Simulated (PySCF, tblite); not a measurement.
Isomers of C7H7N3, one GFN2-xTB conformer each. Single-point energies are computed at PBE0/pcSseg-1 (PySCF, gas phase, no added dispersion term), electronic only.

Question: Rank them by PBE0/pcSseg-1 energy, lowest first (kcal/mol).
A. `c12cn[nH]c2c(N)ccc1`
B. `CC1=CC2=NNN=C2C=C1`
C. `c1(cn2c(cnn2)cc1)C`
D. `[CH:1]#[C:2][c:3]1[cH:4][n:5][n:6]([CH2:7][CH:8]=[CH2:9])[n:10]1` with N5–N6–C7–C8 -101°, N6–C7–C8–C9 126°

Answer: A (0.0), B (10.4), C (19.7), D (78.9).

As drawn, the lowest has an N–H bond, which the highest lacks; the highest has a C≡C bond and a C=C bond outside aromatic rings, which the lowest lacks. GFN2-xTB itself gives, in the same order: 0.0, 5.4, 3.6, 65.8. Both levels put the same isomer lowest; measured from each level's own lowest isomer, the values differ by up to 16.1 kcal/mol (Cc1ccc2cnnn2c1: 3.6 against 19.7).

Question: Which frontier levels, dipoles and rotational constants go with these structures?

Answer: 
```csv
SMILES,"HOMO (eV, PBE0/pcSseg-1)",LUMO (eV),dipole (D),"A, B, C (MHz)"
Nc1cccc2cn[nH]c12,-5.77,-0.48,3.06,"2246, 1527, 909.9"
Cc1ccc2n[nH]nc2c1,-6.70,-1.39,0.61,"3601, 1073, 831.2"
Cc1ccc2cnnn2c1,-6.50,-1.34,5.30,"3611, 1103, 849.4"
C#Cc1cnn(CC=C)n1,-7.16,-0.73,0.96,"3967, 703.8, 646.3"
```

Question: What happens when harmonic zero-point energies from GFN2-xTB frequencies are added?

Answer: 
```json
{"SMILES": "Nc1cccc2cn[nH]c12", "ZPE (kcal/mol)": "81.9", "electronic (kcal/mol)": "0.0", "with ZPE (kcal/mol)": "0.0"}
{"SMILES": "Cc1ccc2n[nH]nc2c1", "ZPE (kcal/mol)": "82.0", "electronic (kcal/mol)": "10.4", "with ZPE (kcal/mol)": "10.4"}
{"SMILES": "Cc1ccc2cnnn2c1", "ZPE (kcal/mol)": "81.5", "electronic (kcal/mol)": "19.7", "with ZPE (kcal/mol)": "19.3"}
{"SMILES": "C#Cc1cnn(CC=C)n1", "ZPE (kcal/mol)": "78.9", "electronic (kcal/mol)": "78.9", "with ZPE (kcal/mol)": "76.0"}
```

The zero-point energies span 3.1 kcal/mol. The order is unchanged.

Timing: 4 of the runs behind this (PBE0/pcSseg-1 NMR shielding; inputs of 17 atoms) took 58 s to 2.2 min of wall time each, on one thread (processor not recorded).
